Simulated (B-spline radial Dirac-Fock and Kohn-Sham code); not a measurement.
Level of theory: multi-electron Dirac-Fock with separately optimised hole states, Breit and Lamb-shift corrections added in first order; a radial finite-basis atomic code. Free atoms and ions in their tabulated ground configurations, energies from the vacuum level.

Q: Order these levels by binding energy, lowest first.
A. Pb³⁺ 4s
B. Pu⁺ 4f5/2
C. Cd⁺ 3s
D. U³⁺ 4f5/2
E. Mn⁺ 2p3/2
F. Au²⁺ 4p1/2

A: D (421.3 eV), B (447.6 eV), E (663.0 eV), F (679.5 eV), C (790.2 eV), A (937.0 eV).

Q: Order these levels by binding energy, lowest first.
A. Th³⁺ 4d5/2
B. Tc⁶⁺ 3p3/2
C. Pd⁺ 3s
D. Cs 3p1/2
E. Mo⁶⁺ 3s
F. Cm⁷⁺ 5s

A: F (494.8 eV), B (532.5 eV), E (607.8 eV), C (691.7 eV), A (708.3 eV), D (1075.9 eV).

Q: Order these levels by binding energy, lowest first.
A. Fr⁷⁺ 4d5/2
B. Am⁶⁺ 4f7/2
C. Fm⁷⁺ 4f5/2
D. Sm⁶⁺ 3d3/2
E. Po⁷⁺ 4d3/2
F. Sn 3p1/2

A: B (543.0 eV), E (602.0 eV), A (665.2 eV), C (716.0 eV), F (767.9 eV), D (1205.5 eV).

Q: Order these levels by binding energy, lowest first.
A. Pm⁴⁺ 5p1/2
B. Th⁵⁺ 5d5/2
C. Ra⁷⁺ 5d5/2
D. Sn²⁺ 4p1/2
E. Ir⁴⁺ 5p3/2
F. Ne³⁺ 2p

A: A (72.33 eV), F (93.29 eV), E (107.2 eV), D (129.1 eV), B (145.2 eV), C (155.7 eV).

Q: Order these levels by binding energy, lowest first.
A. Os⁵⁺ 1s
B. Ho⁶⁺ 1s
C. Bi⁶⁺ 1s
D. Pr⁷⁺ 1s
E. Hf⁷⁺ 1s
F. W 1s

A: D (42100.4 eV), B (55714.6 eV), E (65461.2 eV), F (69528.4 eV), A (73945.4 eV), C (90609.8 eV).

Values without a named source are computed, but for edge energies of neutral atoms, which are taken from tables.
